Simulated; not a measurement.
Geometry (Å), basis def2-TZVP:
```xyz
3

Ce     0.13364    -0.03829     0.14980
O      0.72297     0.37649    -1.55944
O     -1.69186    -0.09890     0.47340
```

Output of a run of the program:

```
WARN dft: RAYON_NUM_THREADS=1 ignored (pool sized by the plan → 1); use --threads N
Functional definition: B3LYP
integrals: 0.09 GiB planned
1174 factors; their error is unknown
mean field: 0.99 GiB planned
mean field evaluation 1: about -17012.3910 eV, gradient 7.1e1 eV
mean field evaluation 2: about -15238.8276 eV, gradient 9.4e2 eV
mean field evaluation 4: about -16262.9465 eV, gradient 7.0e2 eV
mean field evaluation 8: about -17028.0258 eV, gradient 9.4e-2 eV
mean field evaluation 16: about -17026.6881 eV, gradient 6.7e0 eV
mean field evaluation 32: about -17028.0259 eV, gradient 8.6e-6 eV
mean field -17028.02585962 eV, -625.7684083304 hartree, gradient 1.8e-5 eV, S^2 0.750367; 8 other end points of the search recorded, 0 dependent functions left out
the calculation of the forces begins
reference -17028.02603720 eV, -625.7684148565 hartree; 24, 23 occupied and 131, 132 virtual orbitals, 1174 factors
Total energy: -17028.02603720 eV, -625.7684148565 hartree
Atom 0 at     0.133640    -0.038288     0.149798 Å, force     0.000394    -0.000113     0.000441 eV/Å
Atom 1 at     0.722969     0.376488    -1.559439 Å, force     0.005051     0.001089    -0.004638 eV/Å
Atom 2 at    -1.691859    -0.098898     0.473404 Å, force    -0.005444    -0.000977     0.004197 eV/Å
Dipole moment:     0.019546    -0.005600     0.021909 e Å
```

Question: Write an input that produces this run.

Answer: One answer among several that fit: 
Input:
```yaml
crystal:
  periodic: [false, false, false]
  atoms:
    - {symbol: Ce, position_ang: [0.13363989, -0.03828835, 0.14979796]}
    - {symbol: O, position_ang: [0.72296942, 0.37648830, -1.55943872]}
    - {symbol: O, position_ang: [-1.69185865, -0.09889775, 0.47340352]}
basis:
  gaussian:
    orbitals: def2-TZVP
hamiltonian:
  xc: {name: B3LYP}
total_charge: -1
magnetization: {spin_polarized: true, initial_magnetization: 1}
output: {forces: true}
```
